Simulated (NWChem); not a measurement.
```
          SMILES   formula       geometry optimised at
-  -------------  --------  --------------------------
A       F[SiH2]F    SiH2F2         PBE-D3(BJ)/def2-SVP
B  [SiH2]1COC1=O  C2H4O2Si         PBE-D3(BJ)/def2-SVP
C     FC[SiH2]OC  C2H7FOSi               PBE0/def2-SVP
D  F[Si](F)(F)Br    SiBrF3  B3LYP/6-31G* (spherical d)
```

Task: Rank by solvation free energy in water, lowest first, as NWChem gives it at M06-2X/def2-SVP with SMD on gas-phase geometries. Flexible species stand in one conformer each, which need not be the lowest.

Result: B (-4.7 kcal/mol), C (-0.7 kcal/mol), A (0.0 kcal/mol), D (0.8 kcal/mol)
